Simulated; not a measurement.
The gradient vanishes at this geometry of GeH4Si2 (point group Cs).

```xyz
7

Si     1.6325     0.5381     0.2378
Si     1.6500    -1.4150    -0.6141
Ge    -0.7571    -0.2044    -0.0696
H      1.4459     1.9084     0.8350
H     -1.3845    -0.1318     1.3482
H     -1.1880    -1.5697    -0.6683
H     -1.3991     0.8874    -0.9668
```
Charge 0, spin multiplicity 1.

**Question.** Is this stationary point a minimum or a saddle point for PBE/def2-TZVP, restricted as run? Give the evidence from the Hessian.

**Answer.** Minimum. Vibrational wavenumbers (cm⁻¹): 79, 136, 219, 238, 352, 440, 462, 595, 753, 826, 845, 2045, 2054, 2056, 2094. Another start of this set ends 93.0 kJ/mol lower at this level (bonds 1 Ge–H, 1 Ge–Si, 4 H–Si, 1 Si–Si; Cs).
